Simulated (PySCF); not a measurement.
SMILES CC#C[C@@]1(F)CC[C@@H]1[NH3+], [C₇H₁₁FN]+, charge +1

Cartesian coordinates in Å; atom numbers follow the order of the lines, from 1:
```xyz
20

C     3.5863   -0.4920   -1.3723
C     2.3039   -0.3675   -0.7414
C     1.2234   -0.2374   -0.2315
C    -0.0410   -0.1287    0.4436
F    -0.3099   -1.2869    1.1783
C    -0.3525    1.1227    1.2893
C    -1.7370    1.2223    0.6220
C    -1.3149    0.1652   -0.4078
N    -2.2137   -1.0180   -0.5198
H     4.3697   -0.4430   -0.6176
H     3.6563   -1.4455   -1.8935
H     3.7294    0.3176   -2.0862
H     0.3113    1.9503    1.0599
H    -0.3464    0.9387    2.3594
H    -2.5404    0.8838    1.2730
H    -1.9978    2.1937    0.2131
H    -1.0931    0.5613   -1.3986
H    -2.1746   -1.5187    0.3865
H    -3.1815   -0.7409   -0.7228
H    -1.8827   -1.6663   -1.2463
```

Total charge +1.

Method: GIAO B3LYP/pcSseg-1 magnetisability, rotational g tensor and spin-rotation constants, non-relativistic, gas phase (PySCF 2.14.0). Geometry: GFN2-xTB.

For an ion the centre-of-mass motion in the field is neglected.

Problem. Give the nuclear spin-rotation constants along the inertial axes (H = +C I·J) beside the isotropic shieldings.

Solution. Rotational constants 2.8682, 0.9283, 0.8693 GHz. A star marks the isotopologue with that one atom substituted, in its own axes.
| atom | isotope | Caa (kHz) | Cbb (kHz) | Ccc (kHz) | mean (kHz) | σ (ppm) |
| --- | --- | --- | --- | --- | --- | --- |
| F5 | 19F | 2.168 | 0.613 | 0.623 | 1.135 | 345.1 |
| N9 | 14N | 0.153 | 0.044 | 0.049 | 0.082 | 201.4 |
| H10 | 1H | -0.227 | -0.075 | -0.053 | -0.118 | 29.3 |
| H11 | 1H | -0.295 | 0.000 | -0.105 | -0.133 | 29.5 |
| H12 | 1H | -0.305 | -0.099 | -0.009 | -0.138 | 29.5 |
| H13 | 1H | -0.228 | -0.032 | -0.092 | -0.117 | 29.0 |
| H14 | 1H | -0.346 | -0.089 | 0.001 | -0.144 | 28.7 |
| H15 | 1H | -0.047 | -0.110 | -0.090 | -0.083 | 29.7 |
| H16 | 1H | -0.343 | -0.074 | -0.020 | -0.146 | 28.9 |
| H17 | 1H | -0.306 | -0.121 | 0.017 | -0.137 | 27.8 |
| H18 | 1H | -0.333 | -0.098 | 0.000 | -0.143 | 25.4 |
| H19 | 1H | -0.072 | -0.115 | -0.092 | -0.093 | 27.2 |
| H20 | 1H | -0.243 | -0.034 | -0.109 | -0.129 | 26.8 |
| C1 | 13C* | 0.335 | 0.117 | 0.109 | 0.187 | 177.9 |
| C2 | 13C* | 0.288 | 0.355 | 0.320 | 0.321 | 72.8 |
| C3 | 13C* | 0.062 | 0.315 | 0.293 | 0.223 | 107.7 |
| C4 | 13C* | 0.851 | 0.241 | 0.187 | 0.426 | 89.1 |
| C6 | 13C* | 0.486 | 0.160 | 0.151 | 0.266 | 146.4 |
| C7 | 13C* | 0.493 | 0.117 | 0.141 | 0.250 | 158.1 |
| C8 | 13C* | 0.526 | 0.203 | 0.190 | 0.306 | 122.2 |

For the geometry as given, no vibrational averaging.

The PySCF run behind this (20 atoms in its input) needed 32 s of wall time on one thread of Intel Xeon 6975P-C, with a peak memory of 0.99 GiB. The host was shared with other jobs.
